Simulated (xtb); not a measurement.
Here is a job for xtb.
```
$ xtb mol.xyz --gfn 0 --chrg 3 --uhf 1 --json

# file mol.xyz
7

O     -0.46529138     1.41220598    -0.07095844
S     -0.01626657    -0.02567348    -0.00245745
O     -0.36107300    -0.82927774    -1.16232897
O     -0.68935298    -0.82860665     1.00363709
O      1.46298435     0.16245005     0.22168374
H     -1.38901452     1.65960187    -0.21103719
H      2.07114373    -0.58299923     0.31408907
```

### Question
Predict the partial charges in atom order from xtb with GFN0-xTB.

### Answer
O1 0.01, S2 0.82, O3 0.35, O4 0.35, O5 0.01, H6 0.73, H7 0.73

### Question
Give the total energy at the level GFN0-xTB.

### Answer
-10.939126 Ha
